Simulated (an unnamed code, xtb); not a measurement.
## Relative energy of two structures of ClGeHSi

Structure I is a singlet given by its coordinates and structure II is a singlet given by its coordinates. Both are isolated molecules in the gas phase, relaxed with PBE-D3(BJ)/def2-SVP.

I (Å):

```xyz
4

Cl   -2.6620   -1.6491   -2.5005
Ge   -1.0155    1.7599   -0.6237
Si   -2.0871    0.1899   -1.7238
H    -0.7255   -0.0229   -0.7389
```

Close contacts (Å): Cl1–Si3 2.08, Ge2–Si3 2.20, Ge2–H4 1.81, Si3–H4 1.69.

II (Å):

```xyz
4

Cl    0.2470   -0.3865   -1.2015
Ge   -0.6865   -0.2874    1.0703
Si   -0.6215    1.6285   -0.3490
H     0.3921    1.2410    0.9643
```

Close contacts (Å): Cl1–Ge2 2.46, Cl1–Si3 2.35, Ge2–Si3 2.39, Ge2–H4 1.87, Si3–H4 1.70.

Estimate E(II) − E(I) at the level CCSD(T)/def2-TZVPP.

Calculated at CCSD(T)/def2-TZVPP: E(II) − E(I) = −7.90 kJ/mol, so structure II lies lower.

Level by level:

| level | geometry | E(II) − E(I) (kJ/mol) | departure from the last row (kJ/mol) | job, with rough time for the two |
| --- | --- | --- | --- | --- |
| PBE-D3(BJ)/def2-SVP | PBE-D3(BJ)/def2-SVP | −16.04 | −8.14 | optimisation, 29 s |
| HF/def2-TZVPP | PBE-D3(BJ)/def2-SVP | −34.46 | −26.57 | part of the CCSD(T) run |
| MP2/def2-TZVPP | PBE-D3(BJ)/def2-SVP | −1.04 | +6.86 | part of the CCSD(T) run |
| CCSD(T)/def2-TZVPP | PBE-D3(BJ)/def2-SVP | −7.90 |  | single point, 62 s |

MP2/def2-TZVPP finds them nearly level. The largest departure from CCSD(T)/def2-TZVPP is that of HF/def2-TZVPP, 26.57 kJ/mol. Levels run at GFN2-xTB geometries aren't shown.

With harmonic frequencies from PBE-D3(BJ)/def2-SVP (ideal gas, rigid rotor, one conformer each, 298.15 K, 1 atm): on the last row, ΔE + ΔZPE = −6.90, ΔH = −8.24, ΔG = −6.36 kJ/mol.

The correlated steps freeze 19 core orbitals; the filled d shell of Ge is correlated, in a basis made for valence electrons. Mirror images aren't counted in ΔG. Run with the unnamed code; the last row on 1 thread of Intel(R) Xeon(R) Platinum 8259CL CPU @ 2.50GHz (Skylake/Cascade Lake) on a shared host.

Timing: on one thread of Intel Xeon Platinum 8259CL (Skylake/Cascade Lake). The machines were shared with other jobs. The unnamed code was a development build.
